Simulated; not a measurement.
Two isomers of CH8OSSi2: A = `CO[SiH]([SiH3])S`, B = `C[SiH](S)O[SiH3]`.

Computed with an electronic-structure code on PBE0-D4/def2-TZVP structures; ΔE is electronic, products minus reactants. CCSD(T)/CBS is the MP2 limit (def2-TZVPP, def2-QZVPP) plus CCSD(T) − MP2 in def2-TZVPP, frozen cores. Functionals use def2-TZVPP. Each species was taken in one conformer, which may not be the lowest.

Problem. Which isomer does CCSD(T)/CBS put lower? Give the gap. (An estimate is asked.)

Solution. The program gave: B, by 50.3 kcal/mol.

Problem. Give E(B) − E(A) in kcal/mol with MP2/def2-TZVPP, ωB97M-V, B2PLYP, PBE0-D4, PBE-D4, CCSD(T)/def2-TZVPP, r2SCAN-D4. (An estimate is asked.)

Solution. Computed: MP2/def2-TZVPP -52.7, ωB97M-V -50.5, B2PLYP -49.8, PBE0-D4 -45.7, PBE-D4 -42.9, CCSD(T)/def2-TZVPP -49.5, r2SCAN-D4 -48.6. None reverses the order clearly.

Largest T1 diagnostic: 0.012.

From PBE to PBE0 (25 % exact exchange), in def2-TZVPP and without D4, E(B) − E(A) moves by −2.8 kcal/mol.

Wall-clock times of runs on species here (13 atoms): PBE-D4/def2-TZVPP single point (2 runs), 4.2 to 14 s each; PBE0-D4/def2-TZVP vibrational analysis, 10 min. They ran on 4 threads of Arm Neoverse V1 (where recorded). Some hosts were shared, and the program was a development build.
